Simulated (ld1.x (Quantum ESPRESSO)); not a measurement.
**Scattering properties, TM potential for protactinium**

ld1.x (Quantum ESPRESSO) 7.5 input, shortened:

```
&input
   title='Pa', zed=91., rel=1, dft='PBESOL', iswitch=3,
   config='[Rn] 5f2 6d1 7s1.5 7p0'
 /
 &inputp
   pseudotype=2, tm=.true., lloc=-1, rcloc=2.05,
   nlcc=.false.
 /
4
6S  1  0   2.00   0.00  1.40  1.40  0.0
6P  2  1   6.00   0.00  1.85  1.85  0.0
6D  3  2   1.00   0.00  4.10  4.10  0.0
5F  4  3   2.00   0.00  1.85  1.85  0.0
 &test
   configts(1)='5f2 6s2 6p6 6d1 7s1.5 7p0'
 /
```

Occupied shells without a wave of their own: 7s. They enter only through the test configuration that unscreens the potential.

The phase is arctan(r·u′/u) with u = r·R(r), unwrapped; energies in Ry, scanned from -6 to 5 Ry. A pole is an energy at which the radial function vanishes at the test radius. The pseudo phase is shifted by a multiple of π to meet the all-electron one at the reference energy, and phase errors are pseudo minus all-electron; the curves can meet again beyond the range given. Levels narrower than the energy grid can be missing from the lists of poles.

| channel | radius (bohr) | reference energy (Ry) | poles, all-electron | poles, pseudo | unbroken range about the reference energy with phases within 0.05 rad | phase error 1 Ry above the reference energy (rad) |
| --- | --- | --- | --- | --- | --- | --- |
| s | 4.46 | -3.57 | 0.02, 3.12 | -0.01, 1.90, 3.50 | below -0.7 | -0.000 |
| p | 4.46 | -1.86 | -1.84, 0.80, 4.22 | -1.84, 0.76, 3.60 | below -0.2 | -0.001 |
| d | 4.46 | -0.37 | -0.18, 2.13 | -0.18, 2.02, 4.62 | below 0.7 | -0.031 |
| f | 4.46 | -0.38 | -0.36, 1.44, 4.23 | -0.36, 1.46, 4.39 | below 2.3 | +0.018 |

Phases in the s channel:

```csv
E (Ry),all-electron,pseudo
-6.00,1.474,1.474
-5.74,1.472,1.472
-5.48,1.469,1.469
-5.22,1.466,1.466
-4.96,1.463,1.463
-4.70,1.460,1.460
-4.44,1.456,1.456
-4.18,1.451,1.451
-3.92,1.446,1.446
-3.66,1.440,1.440
-3.40,1.437,1.437
-3.14,1.429,1.429
-2.88,1.421,1.421
-2.62,1.411,1.411
-2.36,1.398,1.398
-2.10,1.383,1.383
-1.84,1.362,1.362
-1.58,1.332,1.331
-1.32,1.283,1.283
-1.06,1.189,1.187
-0.80,0.909,0.897
-0.54,-0.572,-0.648
-0.28,-1.376,-1.399
-0.02,-1.553,-1.569
0.24,-1.642,-1.660
0.50,-1.716,-1.745
0.76,-1.808,-1.874
1.02,-1.978,-2.253
1.28,-2.535,-3.879
1.54,-3.925,-4.481
1.80,-4.388,-4.657
2.06,-4.534,-4.824
2.32,-4.606,-6.521
2.58,-4.651,-7.651
2.84,-4.684,-7.759
3.10,-4.710,-7.808
3.36,-4.734,-7.840
3.62,-4.757,-7.866
3.88,-4.783,-7.890
4.14,-4.814,-7.915
4.40,-4.858,-7.945
4.66,-4.932,-7.986
4.92,-5.100,-8.051
```

The calculation behind this took 6.6 s on one thread (processor not recorded).
